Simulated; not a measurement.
Species: Sm3+. Configuration: [Xe] 4f5. Calculated with a radial shooting solver on a logarithmic mesh with Libxc functionals: Dirac Kohn-Sham, LDA (Slater exchange, Perdew-Wang correlation), spin-unpolarised, spherical densities, finite nucleus; open shells fill j = l - 1/2 first; Fermi nuclear charge, rms radius 5.0819 fm.

Normalised radial functions P(r) = r R(r) (large component), r in bohr:

```
   r/bohr * 4d3/2, o 4f5/2 (the largest magnitude, 1.36, reaches the edge; | marks zero, & curves that meet)
 0.003742                             &
 0.004951                             &
 0.006551                             &
 0.008599                             &
  0.01138                             &
  0.01505                             &
  0.01992                             o*
  0.02635                             o*
  0.03459                             o *
  0.04577                             o   *
  0.06056                             o     *
  0.08013                             |o        *
   0.1052                             |o           *
   0.1392                             |  o           *
   0.1841                             |     o       *
   0.2436                             |     *   o
   0.3198                      *      |             o
   0.4231        *                    |                  o
   0.5598  *                          |                    o
   0.7407     *                       |                   o
   0.9722              *              |                o
    1.286                      *      |           o
    1.702                           * |       o
    2.252                             *   o
    2.956                             * o
    3.911                             *o
    5.175                             &
```

4d3/2: eigenvalue -162.46 eV, 1 radial node at r = 0.277 bohr, <r> = 0.662 bohr, 90 % of the charge inside 0.996 bohr. 4f5/2: eigenvalue -32.902 eV, 0 radial nodes, <r> = 0.901 bohr, 90 % of the charge inside 1.54 bohr.

Cost: the calculation behind this took 0.13 s on one thread (processor not recorded).
